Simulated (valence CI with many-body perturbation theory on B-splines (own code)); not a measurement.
## Questions on Cm33+

Level of theory: configuration interaction combined with many-body perturbation theory (CI+MBPT): three valence electrons over a frozen Dirac-Fock core [Kr] 4d10 4f14, radial functions for each j: 11 s, 11 p, 10 d, 8 f, 5 g, 2 h, with the one-electron correlation potential Σ1 (screened to all orders), the two-electron term Σ2, the three-electron term Σ3, Breit, model QED; selected single and double excitations, second order for the rest, scaled by the run's own slope (own B-spline code, finite nucleus).

The last digits are not significant, and no measured levels were compared; by estimate large intervals hold to a few tenths of a per cent, small ones and those within an open d or f shell to about a per cent. The list stops below the first excitations out of the core.

Levels are named by their leading jj configuration (3d3/2^4 stands for four electrons in 3d with j = 3/2), which in mixed levels can hold well under half, so a name can repeat and another be missing.

Rates and lifetimes use the calculated energies. Strong lines usually hold to 10 to 20 %, long lifetimes can be off by a factor of two.

What is the ground level?

(5s^2 5p1/2) J=1/2, composition 100 % 5s²5p ²P°, g = 0.661.

Among levels below 1682500 cm⁻¹, which E1 lines absorb most strongly from the ground level?

to (5s 5p1/2 5p3/2) J=3/2 at 7.077 nm, f = 0.748; to (5s 5p1/2 5p3/2) J=1/2 at 7.045 nm, f = 0.604; to (5s 5p1/2^2) J=1/2 at 16.39 nm, f = 0.127.

Name the longest-lived excited levels whose lifetime is computed, and their main decay.

(5s^2 5p3/2) J=3/2 at 769700 cm⁻¹ lives 154 ns, mostly by M1 to (5s^2 5p1/2) J=1/2.

Where does the other parity begin?

At (5s 5p1/2^2) J=1/2, 610130 cm⁻¹.

How well does LS coupling describe the low levels?

Among the lowest 7 levels the leading LS term, summed over configurations, holds 77 % on average. For single configurations the figures are 76 % in LS and 99 % in jj coupling. Terms mix most in the J = 1/2 level at 610130 cm⁻¹, where the leading one holds 53 %.

What is the ionisation energy?

1180.7 eV; NIST lists 1180 ± 60 eV (theoretical).

The calculation behind this took 1.7 min of wall time on one thread of Arm Neoverse V1. The host was shared, so the time is rough.
